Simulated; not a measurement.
A nudged elastic band was laid between two geometries of BFH$_{5}$NSi (9 atoms, charge 0, multiplicity 1).

Method: RKS PBE-D4/6-31G*.

```json
{
 "movable images": "7",
 "climbing image": "yes",
 "spring": "5.0 eV/Å²",
 "optimiser": "quadratic models (default)",
 "start path": "through a guess of the saddle point",
 "force threshold": "0.03 eV/Å",
 "iteration limit": "60",
 "end points": "relaxed"
}
```

Initial state:

```xyz
9
Properties=species:S:1:pos:R:3
F 0.618 -0.325 -1.988
B 1.024 0.566 -1.057
N 0.407 0.527 0.215
Si -0.869 -0.608 0.690
H 1.891 1.355 -1.341
H 0.724 1.205 0.908
H -2.089 -0.455 -0.164
H -0.403 -2.029 0.607
H -1.215 -0.282 2.112
```

Final state:

```xyz
9
Properties=species:S:1:pos:R:3
F -0.074 0.186 -2.199
B 0.577 0.111 -1.000
N -0.198 0.761 0.206
Si -0.129 -1.182 0.487
H 1.776 0.260 -0.939
H 0.309 1.383 0.841
H -1.131 1.132 -0.002
H 0.549 -1.255 1.833
H -1.592 -1.443 0.755
```

Problem. What changes between the two ends?

Solution. Bonds broken: Si4–H7. Bonds formed: B2–Si4, N3–H7.

Problem. Give the energies along the band, and the barrier.

Solution. The run converged. The highest image is number 2 of 0 to 8, 284.6 kJ/mol above the first end and 138.6 kJ/mol above the last; the last end lies 145.9 kJ/mol above the first. The profile has 2 maxima (images 2, 6) with wells between them (image 4): this band takes more than one step, which may be the mechanism or a detour left from its start path. Neighbouring images differ by up to 2.6 eV, so the band resolves the path poorly. A vibrational analysis at the climbing image gives one clearly imaginary mode, 1271i cm⁻¹: a first-order saddle point. The orbitals stay closed-shell, which can raise the energy where a bond breaks towards radicals; this wasn't checked here.

| image | path coordinate (Å) | energy (kJ/mol) | Si4–H7 (Å) | B2–Si4 (Å) | N3–H7 (Å) |
| --- | --- | --- | --- | --- | --- |
| 0 | 0.00 | 0.0 | 1.50 | 2.83 | 2.71 |
| 1 | 0.99 | 37.0 | 1.48 | 2.82 | 2.34 |
| 2 | 1.97 | 284.6 | 1.65 | 3.13 | 1.34 |
| 3 | 3.03 | 205.5 | 2.39 | 3.20 | 1.02 |
| 4 | 4.08 | 167.1 | 2.58 | 2.82 | 1.02 |
| 5 | 5.13 | 175.3 | 2.64 | 2.74 | 1.02 |
| 6 | 6.18 | 188.3 | 2.66 | 2.89 | 1.02 |
| 7 | 7.23 | 169.0 | 2.57 | 2.31 | 1.03 |
| 8 | 8.28 | 145.9 | 2.57 | 2.09 | 1.03 |

Problem. What is the geometry of the highest image?

Solution. 
```xyz
9
Properties=species:S:1:pos:R:3
F 0.834 -0.602 -1.842
B 0.937 0.470 -1.043
N 0.070 0.561 0.092
Si -1.177 -0.875 0.836
H 1.739 1.332 -1.307
H 0.157 1.390 0.687
H -1.232 0.424 -0.174
H -0.382 -2.093 0.437
H -0.858 -0.653 2.298
```

Run time: 4.9 min on 1 CPU thread of a shared host.
